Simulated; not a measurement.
`[AlH2][GeH]1[CH]=C[CH2]1`. Total charge 0; spin multiplicity 1.

```xyz
12

Al    1.698   -1.982   -0.168
Ge    0.692    0.259   -0.507
C    -1.214    0.260   -0.974
C    -1.558    0.811    0.196
C    -0.319    1.101    1.006
H     2.273   -2.811   -1.396
H     1.713   -2.637    1.279
H     1.559    1.252   -1.322
H    -1.872   -0.053   -1.776
H    -2.573    1.030    0.534
H    -0.123    2.166    1.149
H    -0.276    0.604    1.978
```

Question: List the harmonic frequencies (cm⁻¹, unscaled) at PBE0-D4/def2-TZVP. (An estimate is asked.)

Answer: the program gave: 38, 73, 107, 282, 315, 408, 459, 537, 563, 597, 624, 707, 778, 785, 821, 962, 974, 1044, 1098, 1148, 1289, 1438, 1614, 1905, 1918, 2079, 3071, 3108, 3122, 3208.

Question: Is this a minimum?

Answer: Yes, all 30 modes are real.

Question: Give the ideal-gas thermochemistry at 298.15 K and 1 bar (rigid rotor, harmonic oscillator; point group C1, symmetry number 1).

Answer: Zero-point energy 209.8 kJ/mol; H(298) − E = 232.8 kJ/mol; entropy 372.4 J/(mol·K), of which translation 170.7, rotation 115.2, vibration 86.5; G(298) − E = 121.8 kJ/mol. Modes under 100 cm⁻¹ are hindered rotations or soft bends, so the harmonic entropy is rough.

Wall-clock times of runs on this molecule (12 atoms): PBE0-D4/def2-TZVP relaxation, 60 s; PBE0-D4/def2-TZVP vibrational analysis, 2.3 min. They ran on 4 threads of Intel Xeon 6975P-C. The hosts were shared, so the times are rough. The program was a development build.
